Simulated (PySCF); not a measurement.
Computed with B3LYP-D3(BJ)/def2-TZVP // TPSS-D3(BJ)/def2-SVP in PySCF. Gas-phase values, no solvent. B3LYP has the VWN-RPA correlation part, as in Gaussian. 

Reference species: [Cu(CO)(CH3)] (neutral, multiplicity 1).

```yaml
HOMO: -6.45 eV
coordination_number: 2
charge on the central atom (meta-Löwdin): 0.50 e
HOMO–LUMO gap: 3.94 eV
```

Changed species: [Cu(CO)(H)] (L = CO, X = H; the reference has L = CO, X = CH3).

Q: Give the shifts of the HOMO, coordination number, charge on the central atom (meta-Löwdin) and HOMO–LUMO gap.

A: the HOMO falls by 0.46 eV, to -6.91 eV; the coordination number stays essentially unchanged; the charge on the central atom (meta-Löwdin) falls by 0.13 e, to 0.37 e; the HOMO–LUMO gap increases by 0.28 eV, to 4.22 eV.
